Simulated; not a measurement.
Reaction (formal exchange of groups at the Al–Si bond): `FC[SiH](F)[AlH2]` + `FBF` → `F[B](F)[AlH2]` + `FC[SiH2]F`

Gas-phase electronic energies from the program, PBE0-D4/def2-TZVP geometries. CBS: MP2 limit from def2 TZ/QZ plus the TZ coupled-cluster correction, frozen cores. This one scheme is used for every species. DFT in def2-TZVPP. HSE06 is defined as in plane-wave codes. One conformer a species, not always the lowest.

`FC[SiH](F)[AlH2]`:

```xyz
10

F    -1.578   -2.215   -0.422
C    -0.590   -1.451    0.185
Si   -0.325    0.199   -0.703
F     0.275   -0.100   -2.168
Al    1.174    1.701    0.576
H     0.331   -2.046    0.210
H    -0.889   -1.263    1.224
H    -1.675    0.801   -0.904
H     2.338    2.510   -0.137
H     0.939    1.866    2.139
```

`FBF`:

Z-matrix (Å, degrees):
```
B
F 1 1.313
F 1 1.313 2 118.1
H 1 1.191 2 121.0 3 180.0
```

`F[B](F)[AlH2]`:

```xyz
6

F     1.147   -0.232   -1.786
B     0.519    0.473   -0.854
F     0.561    1.787   -1.025
Al   -0.493   -0.449    0.811
H     0.290   -0.731    2.163
H    -2.024   -0.848    0.691
```

`FC[SiH2]F`:

Cartesian coordinates in Å:
```
F -0.141 -0.760 1.781
C 0.151 -0.862 0.428
Si -0.089 0.786 -0.449
F -1.645 1.147 -0.510
H -0.488 -1.639 -0.006
H 1.191 -1.194 0.322
H 0.411 0.649 -1.841
H 0.609 1.873 0.275
```

Task: Is it downhill or uphill in electronic energy at CCSD(T)/CBS, and by how much? (An estimate is asked.)

Result: Computed: Uphill: ΔE = +21.9 kJ/mol.

Task: What do these levels give: HSE06-D4, ωB97M-V, PBE-QIDH, revPBE, r2SCAN, PBE0, HSE06, RPA@PBE/def2-TZVPP, MP2/def2-TZVPP, CCSD/def2-TZVPP, CCSD(T)/def2-TZVPP, MP2/def2-QZVPP? (Best estimate.)

Result: Computed: HSE06-D4 26.7, ωB97M-V 17.4, PBE-QIDH 23.7, revPBE 24.5, r2SCAN 23.9, PBE0 24.8, HSE06 25.0, RPA@PBE/def2-TZVPP 18.1, MP2/def2-TZVPP 21.3, CCSD/def2-TZVPP 20.6, CCSD(T)/def2-TZVPP 21.3, MP2/def2-QZVPP 21.6 kJ/mol.

Task: What do rigid-rotor, harmonic-oscillator terms from PBE0-D4/def2-TZVP frequencies (298.15 K, 1 bar) make of the CCSD(T)/CBS value? (An estimate is asked.)

Result: The calculation gave: ΔZPE = -2.0 kJ/mol, ΔH = +18.8 kJ/mol, ΔS = -2 J/(mol·K), ΔG = +19.6 kJ/mol.

Largest T1 diagnostic among the species: 0.014.

Leaving LDA and LC-ωPBE aside and taking each functional with its dispersion term where it has one, the values, not all of them listed here, spread over 9.4 kJ/mol, from ωB97M-V to PBE-D4. In def2-TZVPP, CCSD(T) changes the Hartree–Fock value by +3.4 kJ/mol (the triples alone add +0.7 kJ/mol) and MP2 by +3.4 kJ/mol.

Wall-clock times of runs on species here (4 to 10 atoms): HSE06-D4/def2-TZVPP single point, 0.75 s on 2 threads; PBE-D4/def2-TZVPP single point (4 runs), 0.75 to 2.6 s each on 2 to 4 threads; B97M-V/def2-TZVPP single point (4 runs), 2.4 to 9.5 s each on 2 to 4 threads; MP2/def2-QZVPP single point (3 runs), 9.5 to 18 s each on 2 to 4 threads; CCSD(T)/def2-QZVPP single point, 46 s on 2 threads; PBE0-D4/def2-TZVP vibrational analysis (4 runs), 14 s to 1.7 min each on 2 to 4 threads. They ran on Arm Neoverse V1 or Arm Neoverse V2 (where recorded). Some hosts were shared, and the program was a development build.
